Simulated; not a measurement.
Computed with an electronic-structure code on PBE0-D4/def2-TZVP structures; ΔE is electronic, products minus reactants. CCSD(T)/CBS adds triple-zeta CCSD(T) − MP2 to the extrapolated MP2 energy (def2 sets, frozen cores). This one scheme is used for every species. Functionals use def2-TZVPP. B3LYP here is the variant with VWN-RPA as its local correlation; programs differ in this. Scalar relativity is left out up to krypton. One conformer a species, not always the lowest. Close contacts that the SMILES don't draw, and that count in the energies: Al···F 2.02 Å in `FC[SiH2][AlH][Cl]`.

`FC[SiH2][AlH][Cl]` + `[ZnH2]` → `FC[SiH2][ZnH]` + `[AlH2][Cl]`  (formal exchange of groups at the Si–Al bond)

| level | ΔE (kJ/mol) | difference from CCSD(T)/CBS |
| --- | --- | --- |
| r2SCAN-D4 | 12.3 | 5.9 |
| B3LYP-D4 | 3.5 | -2.9 |
| PBE | 3.7 | -2.7 |
| PBE0 | 2.1 | -4.3 |
| B3LYP | -3.8 | -10.2 |
| MP2/def2-TZVPP | 6.5 | 0.1 |
| CCSD/def2-TZVPP | 5.1 | -1.3 |
| CCSD(T)/def2-TZVPP | 9.0 | 2.6 |
| HF/def2-QZVPP | -10.8 | -17.2 |
| MP2/CBS(def2) | 3.8 | -2.6 |
| CCSD(T)/CBS | 6.4 | 0 |

Largest T1 diagnostic among the species: 0.016.

In def2-TZVPP, CCSD(T) changes the Hartree–Fock value by +20.4 kJ/mol (the triples alone add +3.9 kJ/mol) and MP2 changes it by +17.9 kJ/mol. The D4 term adds +7.2 kJ/mol with B3LYP and +4.0 kJ/mol with PBE0; it sums over pairs of atoms, weighted by their polarisabilities, and B3LYP, whose exchange is more repulsive, gets the larger term.

CCSD(T)/CBS has its own doubt, a few kJ/mol, so smaller differences from it don't rank the levels.

Wall times of runs on species here (3 to 10 atoms): PBE0-D4/def2-TZVPP single point (4 runs), 0.5 to 3 s each on 2 to 4 threads; r2SCAN-D4/def2-TZVPP single point (4 runs), 1.2 to 4.3 s each on 2 to 4 threads; PBE0-D4/def2-TZVP relaxation (4 runs), 1.8 to 31 s each on 2 to 4 threads; CCSD(T)/def2-TZVPP single point (2 runs), 0.85 s to 1.9 min each on 4 threads. They ran on Arm Neoverse V1 or Arm Neoverse V2 (where recorded). Some hosts were shared, and the program was a development build.
